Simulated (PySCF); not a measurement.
A species of formula C6H6O3 has this rotational fingerprint, computed with CAM-B3LYP/def2-SVPD in PySCF (dipole) on a GFN2-xTB geometry, gas phase:

```
Rotational constants : A = 4716, B = 1036, C = 854.2 MHz
Dipole components    : |μa| = 0.13 D, |μb| = 2.18 D, |μc| = 0.00 D
Inertial defect      : -3.17 u·Å²
κ                    : -0.91
```

Question: Which candidate fits, each taken in the one conformer that was computed?
A. `[CH3:1][C:2](=[O:3])[O:4][c:5]1[cH:6][cH:7][cH:8][o:9]1` with C1–C2–O4–C5 180°, C2–O4–C5–C6 0°
B. `[CH3:1][O:2][C:3](=[O:4])[c:5]1[cH:6][cH:7][cH:8][o:9]1` with C1–O2–C3–O4 0°, O2–C3–C5–C6 180°
C. `[CH3:1][O:2][C:3](=[O:4])[c:5]1[cH:6][cH:7][o:8][cH:9]1` with C1–O2–C3–O4 0°, O2–C3–C5–C6 0° (methyl furan-3-carboxylate)

Answer: C. It is COC(=O)c1ccoc1, a near-prolate asymmetric top, point group Cs. The candidates at the same level (rigid rotor, commonest isotopes):

| SMILES | A (MHz) | B (MHz) | C (MHz) | μa (D) | μb (D) | μc (D) | Δ (u·Å²) | point group | rotor |
| --- | --- | --- | --- | --- | --- | --- | --- | --- | --- |
| COC(=O)c1ccco1 | 4583 | 1096 | 889.4 | 1.30 | 1.43 | 0.00 | -3.17 | Cs | asymmetric top |
| CC(=O)Oc1ccco1 | 5005 | 1049 | 872.2 | 0.14 | 1.16 | 0.00 | -3.12 | Cs | near-prolate asymmetric top |
| COC(=O)c1ccoc1 | 4716 | 1036 | 854.2 | 0.13 | 2.18 | 0.00 | -3.17 | Cs | near-prolate asymmetric top |

`CC(=O)Oc1ccco1` has A 6 % too high; `COC(=O)c1ccco1` has B 6 % too high. In the right answer the mirror of this Cs structure is the ab plane, so μc vanishes by symmetry. No structure here is proved a minimum.

Cost: 3 timed runs behind this (TDDFT CAM-B3LYP/def2-SVPD; inputs of 15 atoms) took 56 to 85 s of wall time each, on one thread (processor not recorded).
